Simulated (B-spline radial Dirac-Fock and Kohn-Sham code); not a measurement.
# Form factor and incoherent scattering function of Lr⁹¹⁺

System: lawrencium as Lr⁹¹⁺ in the configuration [Ne] 3s2.

The computed values come from a B-spline atomic structure program: configuration-average Dirac-Fock orbitals. f₀ is the Fourier transform of the spherical electron density, S the Waller-Hartree incoherent function, and s = sin θ/λ. The electron scattering factor follows from the Mott-Bethe formula f_e = 0.023934 Å⁻¹·(Z − f₀)/s².

```
s (Å⁻¹)      f₀      S  f_e (Å)
      0  12.000  0.000        –
   0.05  11.999  0.002  871.207
    0.1  11.996  0.006  217.808
   0.15  11.992  0.014   96.809
    0.2  11.985  0.025   54.459
   0.25  11.976  0.038   34.857
    0.3  11.966  0.055   24.209
   0.35  11.954  0.075   17.789
    0.4  11.940  0.097   13.621
   0.45  11.924  0.123   10.764
    0.5  11.906  0.151    8.721
    0.6  11.866  0.216    6.059
    0.7  11.818  0.291    4.454
    0.8  11.764  0.375    3.412
    0.9  11.703  0.468    2.698
      1  11.635  0.570    2.187
    1.1  11.562  0.679    1.809
    1.2  11.483  0.794    1.521
    1.4  11.308  1.040    1.120
    1.6  11.114  1.301    0.859
    1.8  10.903  1.570    0.680
      2  10.678  1.843    0.552
    2.5  10.072  2.510    0.356
      3   9.437  3.123    0.249
    3.5   8.804  3.675    0.184
      4   8.196  4.179    0.142
      5   7.100  5.099    0.092
      6   6.169  5.946    0.064
```

f₀ starts at the number of electrons, 12. The sum of ⟨r²⟩ over the electrons is 0.05122 bohr². For an ion f_e diverges as s goes to zero, because of the net charge.
